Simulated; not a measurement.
**Two structures, one formula**

The two ends of one reaction step of C$_{3}$H$_{11}$Cl$_{3}$OSiSn, singlet (PBE0-D4/def2-TZVP).

A:

```xyz
20
angstrom
Si -2.3113 2.2570 -1.0219
H 0.3016 -0.7183 -1.8536
Cl -0.6790 2.7198 -2.1342
Cl -3.5583 3.8461 -1.0147
Cl -3.2267 0.6505 -1.8681
Sn 0.8136 -0.8309 -0.2208
O -1.9070 1.9379 0.5079
C 1.7840 0.9776 0.3896
C -0.9224 -1.1584 1.0233
C 2.1376 -2.4983 0.0141
H -1.7342 1.0246 0.7587
H 2.5993 1.2178 -0.2936
H 1.0757 1.8062 0.3935
H 2.1920 0.8551 1.3940
H -0.9094 -0.5039 1.8993
H -1.8520 -1.0238 0.4651
H -0.9156 -2.1858 1.3902
H 2.4415 -2.5877 1.0581
H 1.6413 -3.4212 -0.2878
H 3.0292 -2.3643 -0.5993
```

B:

| atom | x (Å) | y (Å) | z (Å) |
| --- | --- | --- | --- |
| Si1 | -1.1057 | 1.2930 | -1.7881 |
| H2 | 0.3013 | 0.7255 | -1.6819 |
| Cl3 | -0.3774 | 3.2316 | -1.9980 |
| Cl4 | -3.1713 | 1.9237 | -1.5310 |
| Cl5 | -1.4966 | 0.1757 | -3.5004 |
| Sn6 | 0.4248 | -0.4364 | 0.5661 |
| O7 | -1.2797 | 0.5634 | -0.1797 |
| C8 | 1.8730 | 1.1009 | 0.7653 |
| C9 | -0.4717 | -1.0233 | 2.4126 |
| C10 | 0.7162 | -2.0379 | -0.7943 |
| H11 | -2.1471 | 0.6758 | 0.2337 |
| H12 | 2.5768 | 1.0561 | -0.0641 |
| H13 | 1.3560 | 2.0604 | 0.7343 |
| H14 | 2.4037 | 1.0038 | 1.7130 |
| H15 | -0.7802 | -0.1452 | 2.9807 |
| H16 | -1.3385 | -1.6587 | 2.2285 |
| H17 | 0.2498 | -1.5854 | 3.0081 |
| H18 | 0.9343 | -2.9604 | -0.2555 |
| H19 | -0.1992 | -2.1620 | -1.3736 |
| H20 | 1.5315 | -1.8007 | -1.4758 |

Program: an electronic-structure code. Basis: def2-TZVPP. Cores are frozen in the correlated methods. Filled d shells of the heavier atoms are correlated. Core potentials replace the inner electrons of the atoms past krypton. The def2 sets are not built for correlating such inner shells, so the correlated values are less sure here. B3LYP uses VWN-RPA correlation.

Q: Which structure is lower at CCSD(T), and by how much? (Judge from chemistry; the value comes from the calculation.)

A: Computed: A, by 80.4 kJ/mol (electronic energy, against the other). By their contacts, A is a complex of SiHCl₃O ([OH][Si]([Cl])([Cl])[Cl]) + C₃H₁₀Sn ([CH3][SnH]([CH3])[CH3]) and B is C₃H₁₁Cl₃OSiSn ([CH3][Sn]([CH3])([CH3])[OH][SiH]([Cl])([Cl])[Cl]).

All methods give the same order:

```tsv
method	E(B) − E(A) (kJ/mol)
SPW92	52.5
PBE-D4	67.9
BLYP-D4	76.6
r2SCAN-D4	72.3
B97M-V	81.2
PBE0-D4	72.9
B3LYP-D4	80.3
r2SCAN0-D4	75.7
BHLYP-D4	83.9
CAM-B3LYP-D4	82.4
wB97X-V	77.3
wB97M-V	75.6
B2PLYP	82.8
PBE-QIDH	75.3
RPA on PBE	82.2
HF	112.0
MP2	76.3
CCSD	85.7
CCSD(T)	80.4
```

T1 diagnostic: at most 0.011.

Labels in which every atom is bracketed show which atoms are joined, not bond orders.

For scale, one of the runs: CCSD(T)/def2-TZVPP, 496 basis functions, launched by `dft run in.yaml --threads 11 --pin off --events-out ev --progress --plain --max-ram 174080MiB --backend cuda --devices 0, --max-vram 75GiB`. Hardware: 11 CPU threads of an AMD EPYC 7R13 and one NVIDIA H100, shared host. Wall time 42 s; peak host memory 1.4 GiB.
